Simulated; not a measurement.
One change: `F[C](F)(F)[Ge]([Cl])([Cl])[C](F)(F)F` becomes `F[C](F)(F)[Ge]([Cl])([Cl])[Cl]`.

PBE0-D4/def2-TZVP geometries, multiplicity 1.

Scalar relativity is left out up to krypton.

```tsv
property	`F[C](F)(F)[Ge]([Cl])([Cl])[C](F)(F)F`
size of the dipole moment (B3LYP/def2-TZVPP) / D	0.43
LUMO energy (PBE0/def2-TZVPP) / eV	-1.34
HOMO–LUMO gap (ωB97M-V/def2-TZVPP) / eV	12.34
LUMO energy (ωB97M-V/def2-TZVPP) / eV	0.73
LUMO energy (PBE/def2-TZVPP) / eV	-2.28
zero-point energy (PBE0-D4/def2-TZVP) / kJ/mol	82.1
```

(1) Give the same properties after the change, and the shifts. (An estimate is asked.)

Results:

(1) Computed: 
```
                                        property  `F[C](F)(F)[Ge]([Cl])([Cl])[Cl]`  shift
size of the dipole moment (B3LYP/def2-TZVPP) / D                              0.39  -0.04
              LUMO energy (PBE0/def2-TZVPP) / eV                             -1.78  -0.44
         HOMO–LUMO gap (ωB97M-V/def2-TZVPP) / eV                             12.08  -0.26
           LUMO energy (ωB97M-V/def2-TZVPP) / eV                              0.31  -0.42
               LUMO energy (PBE/def2-TZVPP) / eV                             -2.73  -0.45
  zero-point energy (PBE0-D4/def2-TZVP) / kJ/mol                              48.8  -33.3
```

With PBE0 the HOMO falls by 0.19 eV and the LUMO falls by 0.44 eV, so the gap narrows by about 0.25 eV. PBE moves the HOMO by -0.24 eV and ωB97M-V by -0.16 eV. The zero-point energy changes by -33.3 kJ/mol with -9 modes. Dipoles are sizes alone; their direction can turn.

Positive LUMOs are unbound, so they and the gaps depend on the basis.

B3LYP here is the variant with VWN-RPA as its local correlation; programs differ in this.

Wall times of runs on species here (8 to 11 atoms): PBE0-D4/def2-TZVPP single point (2 runs), 2.2 to 13 s each; B97M-V/def2-TZVPP single point (2 runs), 2.5 to 13 s each; wB97M-V/def2-TZVPP single point (2 runs), 7 to 13 s each; PBE0-D4/def2-TZVP relaxation (2 runs), 16 to 32 s each; PBE0-D4/def2-TZVP vibrational analysis (2 runs), 80 s to 2 min each. They ran on one NVIDIA H100 GPU, with 2 to 4 threads of AMD EPYC 7R13. The hosts and some GPUs were shared, so the times are rough. The program was a development build.
